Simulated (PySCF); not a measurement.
# Ionisation energy of Po by level of theory

Po [Xe] 4f14 5d10 6s2 6p4 (3P) → Po+ [Xe] 4f14 5d10 6s2 6p3 (4S), as a difference of total energies. Calculation: PySCF 2.14, in def2-TZVPPD with the def2 core potential (60 electrons) (7s6p4d2f, 59 functions); scalar relativity through the core potential. Correlated levels: valence: 5s2 5p6 5d10 frozen; valence and next inner shell: nothing frozen outside the core potential. The calculations carry no spin-orbit coupling.

```json
{"method": "UHF", "ionisation energy (eV)": "7.257"}
{"method": "LDA", "ionisation energy (eV)": "8.604"}
{"method": "PBE", "ionisation energy (eV)": "8.303"}
{"method": "PBE0", "ionisation energy (eV)": "8.283"}
{"method": "r2SCAN", "ionisation energy (eV)": "8.244"}
{"method": "PW91", "ionisation energy (eV)": "8.368"}
{"method": "M06-2X", "ionisation energy (eV)": "8.046"}
{"method": "BP86", "ionisation energy (eV)": "8.491"}
{"method": "B3LYP", "ionisation energy (eV)": "8.481"}
{"method": "MP2 (valence)", "ionisation energy (eV)": "7.867"}
{"method": "SCS-MP2 (valence)", "ionisation energy (eV)": "7.923"}
{"method": "MP2 (valence and next inner shell)", "ionisation energy (eV)": "7.973"}
{"method": "SCS-MP2 (valence and next inner shell)", "ionisation energy (eV)": "7.978"}
```

Problem. How much does correlation contribute at MP2 (valence and next inner shell)?

Solution. 7.973 − (7.257) = 0.716 eV, measured against UHF.

Spin-orbit coupling is strong in these open shells (close to jj coupling). The scalar numbers leave it out and a first-order estimate fails, so it can dominate the gap to the real levels.

Errors of the correlated levels include the incompleteness of this basis and the frozen core.

For comparison: 8.418 eV (measured; NIST Atomic Spectra Database, ionization energies).
